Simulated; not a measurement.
Spin moment (Bohr magnetons)/spin density at the nucleus (e/bohr^3) across the periodic table, neutral atoms in their NIST ground configurations, period by period with the f blocks last; some elements are not shown. Method: scalar-relativistic Kohn-Sham, LDA (Slater exchange, Perdew-Wang correlation), spin-polarised, spherical densities, finite nucleus; open shells are filled with parallel spins first (spin-orbit coupling, left out, can overturn this in heavy ions); Fermi nuclear charge, rms radius of each element as measured or else 0.836 A^(1/3) + 0.57 fm; computed with a radial shooting solver on a logarithmic mesh with Libxc functionals.

Li 1/0.230  B 1/-0.00457  C 2/-0.00794  N 3/-0.0152  O 2/-0.0183  F 1/-0.0161
Al 1/-0.0525  Si 2/-0.0861  P 3/-0.109  S 2/-0.0507  Cl 1/-0.0193
K 1/1.35  Sc 1/0.0294  Ti 2/0.0576  V 3/0.0813  Cr 6/3.26  Mn 5/0.108  Fe 4/0.0628  Co 3/0.0288  Ni 2/0.00650  Cu 1/7.16  Ga 1/-0.303  Ge 2/-0.535  As 3/-0.735  Se 2/-0.411  Br 1/-0.182
Rb 1/3.65  Zr 2/0.0780  Nb 5/8.13  Mo 6/8.84  Tc 5/0.227  Ru 4/12.4  Rh 3/14.1  Ag 1/17.7  In 1/-0.754  Sn 2/-1.37  Sb 3/-1.95  Te 2/-1.15  I 1/-0.536
Cs 1/8.40  Lu 1/0.117  Hf 2/0.437  Ta 3/0.749  W 4/1.03  Re 5/1.28  Os 4/0.802  Ir 3/0.490  Pt 2/115  Au 1/130  Tl 1/-5.12  Pb 2/-9.85  Bi 3/-14.6  Po 2/-9.24  At 1/-4.55
Fr 1/55.1  Lr 1/-16.4  Rf 2/1.10  Db 3/4.32  Sg 4/8.13  Bh 5/12.4  Hs 4/9.97
La 1/0.0538  Ce 2/0.266  Pr 3/0.588  Nd 4/0.830  Pm 5/1.09  Sm 6/1.36  Eu 7/1.66  Gd 8/1.92  Tb 5/1.26  Dy 4/1.02  Ho 3/0.789  Er 2/0.539  Tm 1/0.278
Ac 1/0.101  Th 2/0.435  Pa 3/0.680  U 4/0.938  Np 5/1.17  Pu 6/1.11  Am 7/1.17  Cm 8/1.51  Bk 5/0.357  Cf 4/0.0636  Es 3/-0.124  Fm 2/-0.200  Md 1/-0.161

Timing: 87 timed runs behind this took 0.04 to 0.53 s of wall time each (median 0.26 s), on one thread (processor not recorded).
